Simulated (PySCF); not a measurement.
Species: `CC(C)(C)P1C=CCC1`. The columns A, B, C and D hold Mulliken, IAO, Hirshfeld and ESP-fitted charges (e) of one PBE0/pcSseg-1 density (PySCF), in a shuffled order. Coordinates in Å (GFN2-xTB); the density's dipole moment is (0.43, 1.49, 0.22) D.

```tsv
atom	x	y	z	A	B	C	D
C1	-1.908	-0.377	-1.363	-0.162	-0.399	-0.124	-0.416
C2	-1.151	-0.090	-0.066	-0.743	+0.676	-0.013	-0.102
C3	-2.050	-0.401	1.130	-0.150	-0.729	-0.125	-0.415
C4	-0.715	1.370	-0.033	-0.143	-0.575	-0.127	-0.415
P5	0.282	-1.344	-0.009	+0.478	-0.388	+0.141	+0.453
C6	1.337	-0.672	-1.327	-0.362	-0.111	-0.107	-0.366
C7	2.361	0.054	-0.901	-0.118	-0.076	-0.036	-0.135
C8	2.484	0.268	0.574	-0.165	+0.009	-0.069	-0.267
C9	1.442	-0.617	1.270	-0.458	+0.074	-0.112	-0.444
H10	-2.144	-1.438	-1.442	+0.120	+0.107	+0.035	+0.140
H11	-1.312	-0.093	-2.228	+0.115	+0.102	+0.036	+0.135
H12	-2.841	0.186	-1.391	+0.112	+0.095	+0.039	+0.135
H13	-2.926	0.246	1.125	+0.111	+0.167	+0.039	+0.135
H14	-1.521	-0.248	2.069	+0.109	+0.209	+0.035	+0.131
H15	-2.384	-1.437	1.093	+0.120	+0.168	+0.035	+0.141
H16	-0.243	1.622	0.914	+0.108	+0.170	+0.034	+0.129
H17	-1.587	2.013	-0.153	+0.111	+0.123	+0.037	+0.135
H18	-0.018	1.587	-0.840	+0.128	+0.109	+0.029	+0.140
H19	1.149	-0.908	-2.363	+0.117	+0.118	+0.044	+0.155
H20	3.095	0.505	-1.555	+0.095	+0.070	+0.048	+0.148
H21	3.494	0.018	0.908	+0.139	+0.019	+0.044	+0.147
H22	2.327	1.327	0.798	+0.134	+0.025	+0.042	+0.144
H23	1.930	-1.466	1.754	+0.159	+0.070	+0.036	+0.153
H24	0.886	-0.086	2.043	+0.147	-0.031	+0.039	+0.142
```

**Question.** Which column most likely holds the ESP-fitted charges?

**Answer.** B. Σ q r misses the density's dipole by 0.06 D (B), 1.87 D (C), 2.33 D (A), 2.56 D (D). Charges fitted to the outside potential are the only set here that is tied to the molecule's multipoles.

**Question.** And the Hirshfeld charges?

**Answer.** C. The mean sizes are 0.059 e (C), 0.192 e (A), 0.192 e (B), 0.213 e (D), and Hirshfeld charges are commonly the smallest of these schemes.

As computed, A = Mulliken, B = ESP-fitted, C = Hirshfeld, D = IAO. Hydrogens on carbon: Mulliken +0.09 to +0.16, ESP-fitted -0.03 to +0.21, Hirshfeld +0.03 to +0.05, IAO +0.13 to +0.16 e.

The Mulliken scheme gives each basis function's population to the atom it is centred on and halves the overlap population of two atoms between them. The IAO scheme projects the occupied orbitals on a minimal set of polarised atomic orbitals and counts the electrons in each atom's part of it.

Geometry: GFN2-xTB; no solvent, vibrations or thermal averaging.

These values come from a run that also computed NMR shieldings. Rough CPU time on one thread of a shared machine: about 2.6 min.

Time and hardware: the PBE0/pcSseg-1 NMR shielding run behind this (24 atoms in its input) took 2.7 min on one thread (processor not recorded).
